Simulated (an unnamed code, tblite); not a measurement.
Cost and result up the ladder for (Me2Ga-mu-NCS)2 (C6H12Ga2N2S2) (24 atoms). Charge 0, multiplicity 1. Geometry: r2SCAN-D4/def2-SVP.

```xyz
24

Ga   -0.2420   -0.9737   -1.1697
C    -1.2196   -2.5794   -0.6283
C     0.4908   -0.3367   -2.8679
N     1.1911   -0.6217    0.2708
C     2.2504   -1.1712    0.5097
S     3.6202   -1.8814    0.8187
Ga    0.2417    0.9731    1.1703
C     1.2107    2.5886    0.6428
C    -0.4887    0.3183    2.8628
N    -1.1859    0.6283   -0.2772
C    -2.2400    1.1846   -0.5232
S    -3.6031    1.9037   -0.8413
H    -2.1830   -2.6453   -1.1602
H    -0.6407   -3.4885   -0.8594
H    -1.4220   -2.5622    0.4536
H    -0.3015   -0.2496   -3.6285
H     0.9592    0.6508   -2.7403
H     1.2528   -1.0351   -3.2494
H     1.4531    2.5606   -0.4301
H     0.6049    3.4877    0.8380
H     2.1510    2.6830    1.2087
H    -0.9857   -0.6529    2.7192
H     0.3117    0.1912    3.6091
H    -1.2253    1.0279    3.2721
```

The unnamed code on 4 threads of Arm Neoverse V2 on a shared host; xTB runs through tblite. Times are rough, summed over both states, and most runs start from the orbitals of an earlier one. PBE0-D4/def2-SVP serves as the yardstick here, not as an exact answer. The other state is a doublet.

The xTB rows come from tblite.

Raw xTB energies of ions are shifted by several eV.

```csv
level,functions,wall time,vertical IE (eV),difference from PBE0-D4/def2-SVP (eV)
GFN2-xTB,80,-,12.65,4.02
GFN1-xTB,92,-,12.75,4.13
PBE-D4/def2-SVP,272,25 s,8.02,-0.60
PBE0-D4/def2-SVP,272,49 s,8.63,0.00
```
